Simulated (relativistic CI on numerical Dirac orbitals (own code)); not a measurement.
## Level scheme of Ac³¹⁺

Computed by Dirac-Coulomb-Breit CI, KLI orbitals optimised for each configuration, a model potential for QED, unscaled Slater integrals (own radial code, finite nucleus).

Configuration list (outside the closed core [Ar] 3d10): 4s2.4p6.4d10.4f12, 4s2.4p6.4d10.4f11.5s, 4s2.4p6.4d9.4f13, 4s2.4p6.4d10.4f10.5s2, 4s2.4p6.4d10.4f11.5p, 4s2.4p6.4d8.4f14, 4s2.4p6.4d10.4f10.5s.5p, 4s2.4p5.4d10.4f13, 4s2.4p6.4d9.4f12.5s, 4s2.4p6.4d10.4f11.5f, 4s.4p6.4d10.4f13, 4s2.4p6.4d10.4f11.6s, 4s2.4p4.4d10.4f14, 4s2.4p6.4d10.4f11.6p, 4s2.4p5.4d9.4f14, 4p6.4d10.4f14. Levels of other configurations are missing.

```
No.         Configuration  Term  J   E (eV)    %      jj configuration (%)
 41          4f11(2P°).5s   3P°  0  166.564   81   4f5/2^5 4f7/2^6 5s (99)
 42          4f11(2D°).5s   1D°  2  166.739   28   4f5/2^5 4f7/2^6 5s (79)
 43          4f11(2P°).5s   3P°  1  167.119   53   4f5/2^5 4f7/2^6 5s (97)
 44          4f11(2K°).5s   3K°  6  167.156   43   4f5/2^5 4f7/2^6 5s (85)
 45          4f11(2I°).5s   3I°  7  167.250   55   4f5/2^5 4f7/2^6 5s (95)
 46          4f11(2H°).5s   3H°  6  167.817   40   4f5/2^4 4f7/2^7 5s (64)
 47          4f11(2H°).5s   3H°  5  167.900   32   4f5/2^5 4f7/2^6 5s (49)
 48          4f11(4D°).5s   5D°  4  168.390   66   4f5/2^5 4f7/2^6 5s (87)
 49          4f11(4G°).5s   5G°  2  168.451   34   4f5/2^5 4f7/2^6 5s (89)
 50          4f11(2L°).5s   3L°  9  168.587  100  4f5/2^5 4f7/2^6 5s (100)
 51          4f11(2D°).5s   3D°  1  168.777   48   4f5/2^5 4f7/2^6 5s (82)
 52          4f11(4D°).5s   3D°  2  168.854   26   4f5/2^5 4f7/2^6 5s (76)
 53          4f11(2H°).5s   3H°  6  168.866   30   4f5/2^5 4f7/2^6 5s (72)
 54          4f11(2I°).5s   3I°  5  169.147   44   4f5/2^5 4f7/2^6 5s (68)
 55          4f11(4G°).5s   3G°  3  169.377   26   4f5/2^5 4f7/2^6 5s (89)
 56          4f11(2L°).5s   3L°  8  169.392   53   4f5/2^5 4f7/2^6 5s (99)
 57          4f11(4I°).5s   5I°  4  169.647   39   4f5/2^4 4f7/2^7 5s (76)
 58          4f11(4D°).5s   3D°  3  170.120   60   4f5/2^5 4f7/2^6 5s (74)
 59          4f11(4I°).5s   3I°  5  170.174   42   4f5/2^4 4f7/2^7 5s (88)
 60          4f11(2G°).5s   3G°  3  172.674   34   4f5/2^4 4f7/2^7 5s (88)
 61          4f11(2H°).5s   3H°  4  172.859   73   4f5/2^5 4f7/2^6 5s (77)
 62          4f11(2H°).5s   3H°  5  173.142   41   4f5/2^5 4f7/2^6 5s (82)
 63          4f11(2G°).5s   3G°  4  173.365   44   4f5/2^4 4f7/2^7 5s (84)
 64          4f11(2D°).5s   3D°  2  173.585   31   4f5/2^4 4f7/2^7 5s (86)
 65          4f11(4G°).5s   3G°  3  174.030   37   4f5/2^4 4f7/2^7 5s (90)
 66          4f11(4D°).5s   5D°  1  174.356   25   4f5/2^4 4f7/2^7 5s (83)
 67          4f11(2P°).5s   3P°  2  174.455   29   4f5/2^4 4f7/2^7 5s (87)
 68          4f11(2I°).5s   3I°  7  174.707   45   4f5/2^4 4f7/2^7 5s (91)
 69          4f11(2K°).5s   3K°  6  174.861   42   4f5/2^4 4f7/2^7 5s (86)
 70          4f11(2L°).5s   3L°  7  177.129   80   4f5/2^4 4f7/2^7 5s (96)
 71          4f11(2D°).5s   3D°  2  177.524   30   4f5/2^4 4f7/2^7 5s (91)
 72          4f11(2L°).5s   1L°  8  177.542   48   4f5/2^4 4f7/2^7 5s (93)
 73          4f11(2D°).5s   3D°  1  177.667   39   4f5/2^4 4f7/2^7 5s (92)
 74          4f11(4D°).5s   5D°  0  177.716   81   4f5/2^4 4f7/2^7 5s (99)
 75          4f11(2D°).5s   3D°  3  178.211   36   4f5/2^4 4f7/2^7 5s (76)
 76          4f11(2F°).5s   3F°  4  178.432   36   4f5/2^4 4f7/2^7 5s (72)
 77          4f11(2G°).5s   3G°  3  178.543   75   4f5/2^5 4f7/2^6 5s (48)
 78          4f11(4D°).5s   3D°  2  178.867   46   4f5/2^4 4f7/2^7 5s (82)
 79          4f11(2H°).5s   3H°  6  179.081   49   4f5/2^4 4f7/2^7 5s (98)
 80          4f11(2G°).5s   3G°  4  179.260   28   4f5/2^3 4f7/2^8 5s (42)
 81          4f11(4D°).5s   3D°  1  179.299   62   4f5/2^4 4f7/2^7 5s (92)
 82          4f11(2I°).5s   3I°  5  179.320   38   4f5/2^4 4f7/2^7 5s (91)
 83  4s2.4p6.4d10.4f11.5s   3G°  4  179.340   24   4f5/2^3 4f7/2^8 5s (41)
 84          4f11(2F°).5s   3F°  3  179.688   35   4f5/2^4 4f7/2^7 5s (70)
 85          4f11(2H°).5s   1H°  5  179.727   27   4f5/2^3 4f7/2^8 5s (81)
```

Energies count from the lowest computed level; ° marks odd parity. Percentages are summed over parent terms; the parents shown are those of the largest component, closed shells are left out there. Filled j subshells are mostly left out of the jj labels.

The mean weight of the leading LS term, summed over parents, in these 45 levels is 45 %, and that of the leading jj configuration (from the same eigenvectors) 82 %, so jj coupling describes them better and the LS labels are nominal.

At this charge energies of transitions that change n are usually good to better than 1 %, and those within a shell (Δn = 0) to a few per cent. Terms inside the open d or f shell come out 10 to 20 % too wide with unscaled integrals.

LS names give the leading component of a level, which can be under half, so a name can repeat, a term be missing and a line seem to break the LS rules.

Run time: the run behind this took 2.8 s of wall time on one thread (processor not recorded).
